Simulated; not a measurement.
Program: an electronic-structure code.

Input:

```yaml
crystal:
  periodic: [false, false, false]
  atoms:
    - { symbol: "N", position_ang: [-0.435391, -0.426925, 1.833036] }
    - { symbol: Ge, position_ang: [-0.055323, -1.291949, 0.27776] }
    - { symbol: Se, position_ang: [1.45665, -0.156172, -1.212347] }
    - { symbol: B, position_ang: [0.421276, 1.417087, -1.596957] }
    - { symbol: Cl, position_ang: [-1.177571, 1.734311, -0.912568] }
    - { symbol: Cl, position_ang: [1.087509, 2.617296, -2.68819] }
    - { symbol: H, position_ang: [0.358496, -0.285384, 2.452418] }
    - { symbol: H, position_ang: [-0.922587, 0.457505, 1.71123] }
    - { symbol: H, position_ang: [-1.36342, -1.540101, -0.480663] }
    - { symbol: H, position_ang: [0.71366, -2.576668, 0.619079] }
basis:
  gaussian: { orbitals: def2-SVP }
hamiltonian:
  xc: pbe0
neb:
  order_check: false
  images: 7
  f_tol: 0.03
  max_iterations: 8
  spring: { min: 2.0, max: 10.0 }
  final_atoms:
    - { symbol: "N", position_ang: [-0.44587448, -0.4738817, 1.88479235] }
    - { symbol: Ge, position_ang: [-0.05770418, -1.26329726, 0.28467416] }
    - { symbol: Se, position_ang: [1.48822131, -0.10191844, -1.1503342] }
    - { symbol: B, position_ang: [0.42822947, 1.42347711, -1.65837896] }
    - { symbol: Cl, position_ang: [1.14098024, 2.61148413, -2.73505154] }
    - { symbol: Cl, position_ang: [-1.20002056, 1.73568873, -1.05085933] }
    - { symbol: H, position_ang: [0.34552779, -0.34984427, 2.51380108] }
    - { symbol: H, position_ang: [-0.95819768, 0.4038171, 1.82134173] }
    - { symbol: H, position_ang: [-1.36402003, -1.47342442, -0.48595686] }
    - { symbol: H, position_ang: [0.70615714, -2.56310099, 0.57876956] }
  initial_path: idpp
  relax_end_points: true
```

Run as:

```bash
$ dft run input.yaml --threads 2 --pin off --max-ram 3072MiB --backend cpu --events-out ev --progress --plain --runs-dir out
```

**Question.** What happens when this is run?

**Answer.** The input was rejected before any iteration.

```
Error: invalid value for `basis.gaussian`: such a run doesn't read neb.relax_end_points; remove what it names
```

The PBE0/def2-SVP path search behind this (10 atoms in its input) lasted 0.02 s of wall time on 2 threads of Arm Neoverse V2. The host was shared with other jobs. The program was a development build.
